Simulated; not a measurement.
## How the barrier moves along a series

Four-centre ligand exchange: in every member these bonds form or tighten: As–Si, H–N; these break or loosen: As–H, N–Si. Only the spectator groups change.

Gas-phase electronic energies, without zero-point energy, by CCSD(T) at an estimated basis limit (MP2 extrapolated from triple and quadruple zeta, plus CCSD(T) − MP2 in triple zeta); the program, def2-TZVPP and QZVPP, frozen cores, on PBE0-D4/def2-TZVP structures. Extrapolation: Hartree–Fock as exp(−7.88 √X), correlation as X^−2.97. All energies, in eV, count from the separated reactants, without counterpoise correction; the start and end structures are the complexes reached by relaxing down from the saddle, and deeper ones may exist. Brackets give SMILES, or, where every atom is bracketed, only which atoms are joined. Steps whose reference was doubtful or whose search ended elsewhere are left out.

| reactants | products | start structure | saddle | end structure | saddle by PBE-D4/TZ |
| --- | --- | --- | --- | --- | --- |
| SiNH₅O ([NH2][SiH2][OH]) + AsH₃ | SiAsH₅O ([OH][SiH2][AsH2]) + NH₃ | -0.144 | 1.323 | 0.226 | 1.017 |
| SiN₂H₆ ([NH2][SiH2][NH2]) + AsH₃ | SiAsNH₆ ([NH2][SiH2][AsH2]) + NH₃ | -0.127 | 1.265 | 0.244 | 0.967 |
| CH₇NSi ([CH3][NH][SiH3]) + AsH₃ | SiAsH₅ ([SiH3][AsH2]) + CH₅N ([CH3][NH2]) | -0.083 | 1.178 | -0.039 | 0.918 |
| Si₂NH₇ ([NH2][SiH2][SiH3]) + AsH₃ | Si₂AsH₇ ([SiH3][SiH2][AsH2]) + NH₃ | -0.084 | 1.195 | -0.146 | 0.883 |
| CH₇NSi ([CH3][SiH2][NH2]) + AsH₃ | CH₇AsSi ([CH3][SiH2][AsH2]) + NH₃ | -0.082 | ? | 0.034 | 1.079 |

Problem. What is the height of the saddle for CH₇NSi ([CH3][SiH2][NH2]) + AsH₃? (Judge from chemistry; the value comes from the calculation.)

Solution. Computed: 1.382 eV relative to the separated reactants, the highest of the series; above its start structure the barrier is 1.382 − (-0.082) ≈ 1.464 eV.

Problem. How do the PBE-D4 saddles lie against the coupled-cluster estimate?

Solution. All lower, by 0.261 to 0.312 eV.

The T1 diagnostic stays at or below 0.014. The filled d shells of As are correlated in sets not built for that, so values that involve them are less sure.

For scale, one of the runs: CCSD(T)/def2-TZVPP, 303 basis functions, launched by `dft run in.yaml --threads 8 --pin off --events-out ev --progress --plain --max-ram 19148MiB`. Time: 4.5 min of wall clock on 8 CPU threads of an Arm Neoverse V1; the host was shared. Peak host memory: 9.6 GiB.
